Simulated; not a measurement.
Task: These are the eigenvalues of the occupied orbitals of an atom or ion with whole-number occupations (hartree). Method: Dirac Kohn-Sham, PBE, spin-unpolarised, spherical densities, point nucleus; computed with a radial shooting solver on a logarithmic mesh with Libxc functionals.

1s1/2: -4631.185
2s1/2: -895.8336
2p1/2: -865.2720
2p3/2: -699.9025
3s1/2: -246.6737
3p1/2: -232.8698
3p3/2: -194.3624
3d3/2: -172.9603
3d5/2: -165.2894
4s1/2: -81.58775
4p1/2: -75.31247
4p3/2: -64.98525
4d3/2: -55.12680
4d5/2: -53.23179
4f5/2: -40.27620
4f7/2: -39.75877
5s1/2: -35.30154
5p1/2: -32.66986
5p3/2: -29.64986
5d3/2: -25.60423
5d5/2: -25.06585

Which element is it, and in what charge state? The configuration may be excited. Open shells, if any, are shared by 2j + 1.

Result: Z = 95, americium, charge +26: Am26+ in [Xe] 4f14 5d1. The list shows which subshells hold electrons but not how many an open one holds; the 1s level, -4631.2 hartree, gives Z - s = 96.2 by -(Z - s)^2/2, which with screening and relativity narrows Z to a few neighbours, and the depths of the outer levels then fix element, charge and occupations together.

Timing: the calculation behind this took 0.18 s (wall time) on one thread (processor not recorded).
